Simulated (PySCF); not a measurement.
Ga(F)2(vinyl) (C₂H₃F₂Ga), SMILES [F][Ga]([F])[CH]=C.

The structure is a stationary point at B3LYP-D3(BJ)/def2-SVP. One conformer was computed; it need not be the lowest.

Two levels are set side by side: TDA-PBE/def2-SVPD (PySCF) and TDA-ωB97X/def2-SVPD (PySCF). Vertical, same geometry. The lowest singlet is HOMO−1→LUMO 97 % with PBE and HOMO−1→LUMO 93 % with the other functional; states are paired by order. Differences are taken from unrounded values.

| quantity | TDA-ωB97X | TDA-PBE | TDA-PBE minus TDA-ωB97X |
|---|---|---|---|
| lowest singlet excitation (eV) | 6.38 | 5.59 | -0.79 |
| lowest triplet excitation (TDA) (eV) | 4.20 | 4.18 | -0.02 |
| first bright state (f over 0.05) (eV) | 7.15 | 6.85 | -0.31 |
| its oscillator strength | 0.37 | 0.40 | 0.03 |

Functionals without exact exchange tend to place singlet excitations lower, as here. Differences between two approximate levels are no errors against the true value.

Rough cost on one machine, each run with all the roots and properties that it gave: TDA-ωB97X against TDA-PBE about 5 times.
